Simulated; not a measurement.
Basis sets compared for Rh2(CO)8 unbridged (Rh2C8O8). Total charge 0; singlet. Geometry PBE-D4/def2-SVP. The program on 2 threads of AMD EPYC 7R13 on a shared host and a share (18 GiB) of an NVIDIA H100 80GB HBM3; times are rough, and most runs start from earlier orbitals.

```xyz
18

C    -1.645    1.283   -0.374
C    -1.314   -0.578   -2.553
C    -2.574   -1.333    0.415
C     0.064   -2.059   -0.495
C     1.510    0.806   -1.248
C     2.694   -0.522    1.024
C     1.194    2.433    1.113
C     0.071   -0.030    2.118
O    -2.020    2.372   -0.258
O    -1.506   -0.632   -3.692
O    -3.476   -1.817    0.953
O     0.730   -3.006   -0.451
O     1.801    0.990   -2.354
O     3.664   -1.088    1.302
O     1.318    3.536    1.437
O    -0.513   -0.358    3.062
Rh   -1.136   -0.558   -0.625
Rh    1.138    0.560    0.626
```

In the def2 sets Rh takes a core potential; there is no spin–orbit coupling. Single mean-field runs in def2-TZVP are fitted with def2-universal-jkfit. Another isomer (singlet) lies 0.05 eV lower at PBE0-D4/def2-TZVP; other spin states weren't run for this one.

Binding counts from free atoms (C triplet, O triplet, Rh quartet) in the same basis, without a counterpoise term.

```
           level  functions  energy (Eh)  HOMO (eV)  LUMO (eV)  binding per atom (eV)  wall time
 PBE-D4/def2-SVP        286   -1126.4260      -5.96      -3.30                   6.28       24 s
PBE0-D4/def2-SVP        286   -1126.2349      -6.78      -2.49                   5.82       30 s
```

Estimate the rows for PBE-D4/def2-TZVP (with forces), PBE0-D4/def2-TZVP.


```
                         level  functions  energy (Eh)  HOMO (eV)  LUMO (eV)  binding per atom (eV)  wall time
PBE-D4/def2-TZVP (with forces)        576   -1127.5396      -6.12      -3.48                   6.18       17 s
             PBE0-D4/def2-TZVP        576   -1127.3502      -6.87      -2.60                   5.75       25 s
```
